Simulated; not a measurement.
The numbers below are computed, except where a source is named.
Coherent X-ray form factor from a spherical all-electron density. Level of theory: non-relativistic Kohn-Sham, PBE, spin-polarised, spherical densities, point nucleus (a radial shooting solver on a logarithmic mesh with Libxc functionals).

sin(theta)/lambda (1/angstrom)  f0 (electrons)
0.05                                    66.847
0.1                                     66.392
0.15                                    65.646
0.2                                     64.631
0.25                                    63.371
0.3                                     61.898
0.4                                     58.449
0.5                                     54.570
0.6                                     50.528
0.8                                     42.735
1                                       35.989
1.25                                    29.199
1.5                                     23.943
2                                       17.113

The species is in the configuration that NIST lists as its ground one. Which atom or ion scatters so?

Answer. The plutonium ion Pu27+, [Kr] 4d10 4f14 5s2 5p5. Extrapolating in s^2 from the first two rows gives f0(0) = 67.0, near the electron count 67; among species with that count, the fall with angle is slower the higher Z, and the table is that of Z = 94.

Timing: the run behind this took 0.2 s on one thread (processor not recorded).
